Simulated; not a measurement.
Consider the formal exchange of groups at a C–C bond: `CC(O)(O)Cl` + `[SiH3][GeH2][SH]` → `[CH3][GeH]([SiH3])[SH]` + `OC(O)Cl`.

Gas-phase electronic energies from the program, PBE0-D4/def2-TZVP geometries. CCSD(T)/CBS is the MP2 limit (def2-TZVPP, def2-QZVPP) plus CCSD(T) − MP2 in def2-TZVPP, frozen cores. Functionals use def2-TZVPP. B3LYP here is the variant with VWN-RPA as its local correlation; programs differ in this. For Ge outer-core shells are correlated without core-valence functions, which leaves a few kJ/mol of doubt a bond. Scalar relativity is left out up to krypton. One conformer a species, not always the lowest.

```csv
level,ΔE (kJ/mol),difference from CCSD(T)/CBS
r2SCAN-D4,-12.1,1.6
B3LYP-D4,-15.6,-1.9
B2PLYP,-15.4,-1.7
PBE,-16.1,-2.4
r2SCAN,-11.8,1.9
MP2/def2-TZVPP,-17.6,-3.9
CCSD(T)/def2-TZVPP,-14.9,-1.2
HF/def2-QZVPP,-10.1,3.6
MP2/def2-QZVPP,-16.7,-3.0
MP2/CBS(def2),-16.4,-2.7
CCSD(T)/CBS,-13.7,0
```

Largest T1 diagnostic among the species: 0.012.

In def2-TZVPP, CCSD(T) changes the Hartree–Fock value by −4.2 kJ/mol (the triples alone add −0.1 kJ/mol) and MP2 changes it by −6.9 kJ/mol.

CCSD(T)/CBS has its own doubt, a few kJ/mol and more with outer-core shells, so smaller differences from it don't rank the levels.

Wall-clock times of runs on species here (7 to 12 atoms): PBE0-D4/def2-TZVPP single point (4 runs), 2.1 to 4.4 s each; CCSD(T)/def2-TZVPP single point (4 runs), 44 s to 3.3 min each. They ran on 2 to 4 threads of various AMD EPYC, Arm Neoverse and Intel Xeon processors. The hosts were shared, and the program was a development build.
